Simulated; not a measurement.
PBE against PBE0 for Al(Me)2H (SMILES [CH3][AlH][CH3]), multiplicity 1. Each level is taken at its own relaxed geometries (where no basis is named, def2-TZVP; DFT functionals carry a dispersion term only where D3 is named).

The structure compared is the lowest at PBE0 among those that both levels reach and that pass the checks made (modes over 15 cm⁻¹, clear bonding, no singlet with degenerate open orbitals and, where defined, T1 under 0.022 for singlets or 0.03 for open shells and <S²> within 0.1 of the pure value). Its geometry at PBE0:

```xyz
10

Al     0.0002    -0.6878     0.0017
C      1.7046     0.2418    -0.2273
H      2.3667     0.0381     0.6225
H      2.2339    -0.1214    -1.1147
H      1.6029     1.3262    -0.3142
C     -1.7047     0.2420     0.2268
H     -2.3626     0.0422    -0.6271
H     -2.2387    -0.1240     1.1102
H     -1.6026     1.3261     0.3180
H      0.0005    -2.2832     0.0041
```
Charge 0, spin multiplicity 1.

```json
[
 {"quantity": "mean Al–H bond (Å)", "PBE": "1.605", "PBE0": "1.595", "PBE − PBE0": "+0.010"},
 {"quantity": "mean C–Al bond (Å)", "PBE": "1.966", "PBE0": "1.955", "PBE − PBE0": "+0.011"},
 {"quantity": "mean C–H bond (Å)", "PBE": "1.102", "PBE0": "1.095", "PBE − PBE0": "+0.007"},
 {"quantity": "highest mode (cm⁻¹)", "PBE": "3049", "PBE0": "3128", "PBE − PBE0": "-80"},
 {"quantity": "harmonic zero-point energy (kcal/mol)", "PBE": "46.90", "PBE0": "48.22", "PBE − PBE0": "-1.32"}
]
```

The ab initio and DFT runs are restricted. Only some starts were tried; other isomers or loose complexes may lie lower. Modes are matched by rank, not by symmetry. 

PBE0 is itself an approximate functional, so these are differences between two approximations. Differences are taken before rounding.
Bonds are judged by distance (1.2 times the sum of covalent radii, 1.32 for bridging hydrogen, 1.5 where pieces are held stiffly; atoms across a flat four-ring of two O, N, S or halogen bridges, and doubly bridged s-block atoms, are not joined).
